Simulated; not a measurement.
Species: Os67+. Configuration: [He] 2s2 2p5. Method: Dirac Kohn-Sham, AM05, spin-unpolarised, spherical densities, finite nucleus; open shells fill j = l - 1/2 first; Fermi nuclear charge, rms radius 5.4126 fm; computed with a radial shooting solver on a logarithmic mesh with Libxc functionals.

Unscreened Slater integrals over Kohn-Sham orbitals (eV). Large and small components are both included. Empty in this configuration: 3s1/2.

integral,value
"F0(2p3/2,2p3/2)",365.99
"F2(2p3/2,2p3/2)",174.67
"F0(2p3/2,2p1/2)",387.64
"G2(2p3/2,2p1/2)",169.60
"F0(2p3/2,2s1/2)",348.71
"G1(2p3/2,2s1/2)",196.66
"F0(2p3/2,1s1/2)",496.98
"G1(2p3/2,1s1/2)",86.523
"F0(2p3/2,3s1/2)",183.22
"G1(2p3/2,3s1/2)",19.286
"F0(2p1/2,2p1/2)",415.13
"F0(2p1/2,2s1/2)",367.38
"G1(2p1/2,2s1/2)",189.36
"F0(2p1/2,1s1/2)",575.52
"G1(2p1/2,1s1/2)",99.366
"F0(2p1/2,3s1/2)",187.41
"G1(2p1/2,3s1/2)",19.806
"F0(2s1/2,2s1/2)",338.86
"F0(2s1/2,1s1/2)",489.59
"G0(2s1/2,1s1/2)",59.053
"F0(2s1/2,3s1/2)",181.24
"G0(2s1/2,3s1/2)",17.479
"F0(1s1/2,1s1/2)",1460.7
"F0(1s1/2,3s1/2)",218.24
"G0(1s1/2,3s1/2)",14.482
"F0(3s1/2,3s1/2)",140.64

Time and hardware: the run behind this needed 0.07 s of wall time on one thread (processor not recorded).
